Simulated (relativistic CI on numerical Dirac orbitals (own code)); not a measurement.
**Forbidden lines of Pa LI**

These numbers are calculated, not measured: Dirac-Coulomb-Breit CI, orbitals from a KLI potential per configuration, model QED (radiative potential, 1s self-energy scaled to tabulated hydrogen-like ionisation energies), unscaled Slater integrals (own radial code, finite nucleus).

Configuration list (outside the closed core [Ar] 3d10): 4s²4p⁶4d⁵, 4s²4p⁶4d⁴4f, 4s²4p⁵4d⁶, 4s4p⁶4d⁵4f, 4p⁶4d⁷, 4p⁵4d⁸, 4s²4p⁶4d³5s², 4s²4p⁶4d²4f5s², 4s4p⁶4d³4f5s². Double excitations out of closed p, d and f shells are left out; levels of such configurations are missing from the list, as are those of other unlisted configurations, and high levels can miss mixing partners.

```csv
λ vac (Å),Lower,Upper,Type,A (s⁻¹),log gf
199.26,4s²4p⁶4d⁵ ⁶S5/2 [2],4s²4p⁶4d⁵ ⁴P3/2 [17],M1,8.10e+05,-4.71
201.44,4s²4p⁶4d⁵ ⁴G7/2 [3],4s²4p⁶4d⁵ ⁴F5/2 [21],M1,6.65e+05,-4.61
208.56,4s²4p⁶4d⁵ ⁴G7/2 [3],4s²4p⁶4d⁵ ²H9/2 [19],M1,2.93e+05,-4.72
212.76,4s²4p⁶4d⁵ ²H11/2 [5],4s²4p⁶4d⁵ ²H9/2 [19],M1,3.62e+05,-4.61
215.94,4s²4p⁶4d⁵ ⁶S5/2 [2],4s²4p⁶4d⁵ ⁴D7/2 [12],M1,4.56e+05,-4.59
220.15,4s²4p⁶4d⁵ ⁴G7/2 [3],4s²4p⁶4d⁵ ²F5/2 [18],M1,5.67e+05,-4.61
223.79,4s²4p⁶4d⁵ ²G9/2 [6],4s²4p⁶4d⁵ ²H9/2 [19],M1,1.10e+06,-4.08
226.61,4s²4p⁶4d⁵ ⁴D3/2 [4],4s²4p⁶4d⁵ ⁴P3/2 [17],M1,1.46e+06,-4.35
230.17,4s²4p⁶4d⁵ ²D5/2 [1],4s²4p⁶4d⁵ ⁴D3/2 [4],M1,1.60e+06,-4.29
230.44,4s²4p⁶4d⁵ ⁴D3/2 [4],4s²4p⁶4d⁵ ⁴D1/2 [16],M1,1.52e+06,-4.62
231.57,4s²4p⁶4d⁵ ²H11/2 [5],4s²4p⁶4d⁵ ²I13/2 [15],M1,2.42e+05,-4.56
234.28,4s²4p⁶4d⁵ ²D5/2 [1],4s²4p⁶4d⁵ ⁴G7/2 [3],M1,7.48e+05,-4.31
236.46,4s²4p⁶4d⁵ ⁴G7/2 [3],4s²4p⁶4d⁵ ⁴G9/2 [14],M1,6.41e+05,-4.27
237.48,4s²4p⁶4d⁵ ⁶S5/2 [2],4s²4p⁶4d⁵ ⁶S5/2 [11],M1,2.90e+06,-3.83
241.88,4s²4p⁶4d⁵ ²H11/2 [5],4s²4p⁶4d⁵ ⁴G9/2 [14],M1,4.13e+05,-4.44
243.81,4s²4p⁶4d⁵ ⁴G7/2 [3],4s²4p⁶4d⁵ ⁴D7/2 [12],M1,6.59e+05,-4.33
246.64,4s²4p⁶4d⁵ ²H11/2 [5],4s²4p⁶4d⁵ ⁴G11/2 [13],M1,1.05e+06,-3.94
247.39,4s²4p⁶4d⁵ ²D5/2 [7],4s²4p⁶4d⁵ ²F5/2 [18],M1,6.13e+05,-4.47
264.88,4s²4p⁶4d⁵ ²G9/2 [6],4s²4p⁶4d⁵ ⁴D7/2 [12],M1,4.16e+05,-4.46
267.45,4s²4p⁶4d⁵ ²D5/2 [1],4s²4p⁶4d⁵ ⁶S5/2 [2],M1,1.62e+06,-3.98
```

Terms are leading LS components. Brackets give the number of a level in order of energy, since labels repeat. The list gives strong lines, with weight on those to low levels, among the lowest 200 of 1946 levels, so that lines to higher ones, which can be the strongest, are missing. Levels whose partners in the same complex of configurations lie outside the list can be far off, and so can their lines. Rates are taken at the computed energies, electric ones in the length gauge.

At this charge energies of transitions that change n are usually good to better than 1 %, and those within a shell (Δn = 0) to a few per cent.

LS names give the leading component of a level, which can be under half, so a name can repeat, a term be missing and a line seem to break the LS rules.

Run time: the calculation behind this took 2 s of wall time on one thread of Arm Neoverse N1. The host was shared with other jobs, which can slow a run.
